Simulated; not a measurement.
Reactions of `N[AsH]CO`.

Calculated with an electronic-structure code (gas phase, PBE0-D4/def2-TZVP geometries, no zero-point term in ΔE). CCSD(T)/CBS adds triple-zeta CCSD(T) − MP2 to the extrapolated MP2 energy (def2 sets, frozen cores). This one scheme is used for every species. Functionals use def2-TZVPP. Triplets are unrestricted, without spin–orbit coupling. For As, Ga outer-core shells are correlated without core-valence functions, which leaves a few kJ/mol of doubt a bond. Scalar relativity is left out up to krypton. One conformer a species, not always the lowest. Close contacts that the SMILES don't draw, and that count in the energies: Ga···Cl 2.76 Å in `ClC[SiH2][GaH2]`.

```csv
reaction,HF/CBS(def2) (kJ/mol),MP2/CBS(def2) (kJ/mol),PBE-D4 (kJ/mol),CCSD(T)/CBS(def2) (kJ/mol)
`N[AsH]CO` + `N=C(N)[SiH3]` → `N[AsH][SiH3]` + `N=C(N)CO`,-63,-57,-60,-58
`N[AsH]CO` → `[CH2]` (triplet) + `N[AsH]O`,198,354,356,346
`N[AsH]CO` + H₂S → `N[AsH]S` + CH₃OH,-62,-57,-59,-54
`N[AsH]CO` + `ClC[SiH2][GaH2]` → `N[AsH][GaH2]` + `OC[SiH2]CCl`,-46,-36,-31,-33
`N[AsH]CO` + `CCOBO` → `CC[AsH]N` + `OBOCO`,-32,-34,-27,-32
```

Largest T1 diagnostic: 0.014, for `N=C(N)[SiH3]`.

Wall-clock times of runs on species here (3 to 12 atoms): PBE-D4/def2-TZVPP single point (15 runs), 0.2 to 5.5 s each; PBE0-D4/def2-TZVP vibrational analysis (12 runs), 1.9 s to 4.4 min each. They ran on 2 to 4 threads of various AMD EPYC, Arm Neoverse and Intel Xeon processors (where recorded). Some hosts were shared, so the times are rough. The program was a development build.
